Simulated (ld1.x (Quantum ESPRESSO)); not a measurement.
## ytterbium PAW: all-electron and pseudo phase curves

```json
{"Element": "ytterbium (Yb)", "Generator": "ld1.x (Quantum ESPRESSO) 7.5", "Type": "PAW", "Functional": "LDA (PZ)", "Relativity": "fully relativistic", "Frozen core": "[Kr] 4d10 4f14", "Valence charge": "10", "Reference configuration": "5s2 5p6 5d0 6s2 6p0", "Partial waves": "5s (bound): rcut 1.60, rcutus 1.95 bohr; 6s (bound): rcut 1.60, rcutus 1.95 bohr; 5p (bound): rcut 1.95, rcutus 2.25 bohr; 6p (bound, empty): rcut 1.95, rcutus 2.25 bohr; 5d (bound, empty): rcut 2.80, rcutus 3.75 bohr; 5d channel at 0.3 Ry: rcut 2.80, rcutus 3.75 bohr; 5f channel at 0.05 Ry: rcut 2.30, rcutus 3.00 bohr; 5f channel at 0.6 Ry: rcut 2.30, rcutus 3.00 bohr", "Local potential": "all-electron potential smoothed inside 2.90 bohr (lloc = -2)", "Core correction": "a·sin(br)/r model core, default radius (ld1.x builds one for every PAW set, though the input has nlcc=.false.)", "Augmentation charge": "BESSEL, radius 1.65 bohr"}
```

Open shells are filled in proportion to 2j + 1 (rel_dist='average').

The phase is arctan(r·u′/u) with u = r·R(r), unwrapped; energies in Ry, scanned from -6 to 5 Ry. A pole is an energy at which the radial function vanishes at the test radius. The pseudo phase is shifted by a multiple of π to meet the all-electron one at the reference energy, and phase errors are pseudo minus all-electron; the curves can meet again beyond the range given. Levels narrower than the energy grid can be missing from the lists of poles.

Q: For each channel, where are the poles, and over which energies does the pseudopotential scatter like the atom?

A:

| channel | radius (bohr) | reference energy (Ry) | poles, all-electron | poles, pseudo | unbroken range about the reference energy with phases within 0.05 rad | phase error 1 Ry above the reference energy (rad) |
| --- | --- | --- | --- | --- | --- | --- |
| s | 4.04 | -0.30 | 0.32, 3.81 | 0.32, 3.83 | the whole range | +0.000 |
| p3/2 | 4.04 | -0.08 | -1.89, 1.12, 4.92 | -1.89, 1.12, 5.00 | below 2.6 | +0.000 |
| d3/2 | 4.04 | -0.07 | 0.17, 2.50 | 0.17, 2.61 | below 3.4 | +0.006 |
| d5/2 | 4.04 | -0.06 | 0.21, 2.56 | 0.21, 2.69 | below 3.4 | +0.006 |
| f7/2 | 4.04 | 0.05 | 1.91, 4.87 | 2.02 | -0.1 to 2.3 | +0.011 |

The ghost test of this file was not conclusive.

Phases in the d5/2 channel:

| E (Ry) | all-electron | pseudo |
| --- | --- | --- |
| -6.00 | 1.469 | 1.469 |
| -5.48 | 1.465 | 1.465 |
| -4.96 | 1.459 | 1.459 |
| -4.44 | 1.453 | 1.453 |
| -3.92 | 1.445 | 1.445 |
| -3.40 | 1.436 | 1.436 |
| -2.88 | 1.424 | 1.424 |
| -2.36 | 1.408 | 1.408 |
| -1.84 | 1.386 | 1.386 |
| -1.32 | 1.351 | 1.351 |
| -0.80 | 1.279 | 1.279 |
| -0.28 | 0.948 | 0.949 |
| 0.24 | -1.603 | -1.603 |
| 0.76 | -1.979 | -1.978 |
| 1.28 | -3.795 | -3.760 |
| 1.80 | -4.532 | -4.518 |
| 2.32 | -4.673 | -4.659 |
| 2.84 | -4.752 | -4.731 |
| 3.36 | -4.831 | -4.789 |
| 3.88 | -4.994 | -4.862 |
| 4.40 | -6.320 | -5.015 |
| 4.92 | -7.595 | -5.878 |

Run time: the run behind this needed 4.2 s (wall time) on one thread (processor not recorded).
